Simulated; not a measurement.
Consider the cleavage of the Sn–Si bond: `S=C[SiH2][SnH3]` + acetic acid → `CC(=O)[O][SnH3]` + `[SiH3]C=S`.

Calculated with an electronic-structure code (gas phase, PBE0-D4/def2-TZVP geometries, no zero-point term in ΔE). CCSD(T)/CBS adds triple-zeta CCSD(T) − MP2 to the extrapolated MP2 energy (def2 sets, frozen cores). DFT in def2-TZVPP. def2 core potentials past Kr. For Sn outer-core shells are correlated without core-valence functions, which leaves a few kJ/mol of doubt a bond. Each species was taken in one conformer, which may not be the lowest. Close contacts that the SMILES don't draw, and that count in the energies: Sn···O 2.65 Å in `CC(=O)[O][SnH3]`.

`S=C[SiH2][SnH3]`:

```xyz
10

S     1.961    2.322   -0.418
C     1.104    1.127   -1.082
Si    0.854   -0.546   -0.275
Sn   -1.428   -0.468    0.908
H     0.595    1.310   -2.034
H     1.946   -0.802    0.695
H     0.822   -1.608   -1.319
H    -2.653   -0.077   -0.215
H    -1.406    0.721    2.130
H    -1.797   -1.980    1.609
```

`CC(=O)O`:

```xyz
8

C    -0.942    0.149   -0.109
C     0.546    0.036   -0.203
O     1.223    0.390   -1.129
O     1.071   -0.526    0.902
H    -1.380   -0.841    0.031
H    -1.213    0.749    0.761
H    -1.331    0.606   -1.015
H     2.027   -0.563    0.763
```

`CC(=O)[O][SnH3]`:

Cartesian coordinates in Å:
```
C -2.028 0.232 0.248
C -0.610 -0.038 -0.146
O -0.286 -0.571 -1.198
O 0.294 0.338 0.721
Sn 2.102 -0.168 -0.111
H -2.159 1.301 0.423
H -2.246 -0.277 1.189
H -2.707 -0.108 -0.529
H 2.361 0.734 -1.523
H 3.059 0.413 1.181
H 2.220 -1.854 -0.256
```

`[SiH3]C=S`:

```xyz
7

Si   -0.044    0.610   -0.518
C     0.070   -0.756    0.771
S    -0.011   -2.326    0.424
H    -0.215    0.012   -1.861
H     1.198    1.428   -0.454
H    -1.195    1.490   -0.178
H     0.198   -0.457    1.816
```

| level | ΔE (kJ/mol) |
| --- | --- |
| r2SCAN-D4 | -9.6 |
| PBE0-D4 | 2.1 |
| HF/def2-QZVPP | -26.4 |
| MP2/def2-QZVPP | -15.8 |

**Question.** What does CCSD(T)/CBS give? (Estimate.)

**Answer.** The calculation gave: -16.8 kJ/mol. The listed levels differ from it by 7.2, 18.9, -9.6, 1.0 kJ/mol.

Largest T1 diagnostic among the species: 0.016.

In def2-TZVPP, CCSD(T) changes the Hartree–Fock value by +8.1 kJ/mol (the triples alone add −1.2 kJ/mol) and MP2 changes it by +9.5 kJ/mol.

CCSD(T)/CBS has its own doubt, a few kJ/mol and more with outer-core shells, so smaller differences from it don't rank the levels.

Wall-clock times of runs on species here (7 to 11 atoms): PBE0-D4/def2-TZVPP single point (4 runs), 1.1 to 3.9 s each; r2SCAN-D4/def2-TZVPP single point (4 runs), 1.6 to 6.5 s each; MP2/def2-QZVPP single point (4 runs), 8.5 to 27 s each; PBE0-D4/def2-TZVP relaxation (4 runs), 22 to 70 s each; PBE0-D4/def2-TZVP vibrational analysis (3 runs), 43 s to 2.5 min each; CCSD(T)/def2-TZVPP single point (4 runs), 15 s to 4.5 min each. They ran on 2 to 4 threads of Arm Neoverse V1 or Arm Neoverse V2 (where recorded). Some hosts were shared, so the times are rough. The program was a development build.
